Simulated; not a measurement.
Species: Ag I. Configuration: [Kr] 4d10 5s1 (the NIST ground configuration). Calculated with a radial shooting solver on a logarithmic mesh with Libxc functionals: non-relativistic Kohn-Sham, r2SCAN, spin-polarised, spherical densities, point nucleus; open shells are filled with parallel spins first (spin-orbit coupling, left out, can overturn this in heavy ions); meta-GGA in the generalised Kohn-Sham scheme; relativity is left out, which matters for an element this heavy.

Normalised radial functions P(r) = r R(r), r in bohr:

r         4p down    4d up  5s down
0.005405   0.0122   0.0001   0.0393
0.007267   0.0211   0.0003   0.0480
0.009693   0.0354   0.0007   0.0563
0.01303    0.0590   0.0016   0.0627
0.01752    0.0959   0.0037   0.0640
0.02356    0.1498   0.0083   0.0561
0.03167    0.2221   0.0179   0.0344
0.04258    0.3058   0.0370  -0.0033
0.05725    0.3776   0.0728  -0.0523
0.07635    0.3927   0.1319  -0.0949
0.1027     0.2922   0.2226  -0.1051
0.138      0.0366   0.3347  -0.0544
0.1856    -0.3207   0.4301   0.0520
0.2495    -0.5874   0.4376   0.1490
0.3354    -0.5084   0.2796   0.1379
0.451      0.0034  -0.0614  -0.0166
0.6015     0.6776  -0.4777  -0.2029
0.8087     1.1078  -0.8110  -0.2464
1.087      1.0269  -0.8977  -0.0541
1.462      0.6327  -0.7569   0.2586
1.965      0.2653  -0.5208   0.5057
2.642      0.0723  -0.3009   0.5902
3.552      0.0115  -0.1451   0.5163
4.738      0.0010  -0.0584   0.3522
6.37       0.0000  -0.0170   0.1814
8.564      0.0000  -0.0034   0.0683
11.51      0.0000  -0.0004   0.0168

4p down: eigenvalue -58.396 eV, 2 radial nodes at r = 0.143, 0.450 bohr, <r> = 1.02 bohr, 90 % of the charge inside 1.51 bohr. 4d up: eigenvalue -8.191 eV, 1 radial node at r = 0.431 bohr, <r> = 1.41 bohr, 90 % of the charge inside 2.29 bohr. 5s down (empty): eigenvalue -3.028 eV, 4 radial nodes at r = 0.0417, 0.162, 0.440, 1.15 bohr, <r> = 3.37 bohr, 90 % of the charge inside 5.23 bohr.

Cost: the calculation behind this took 0.27 s on one thread (processor not recorded).
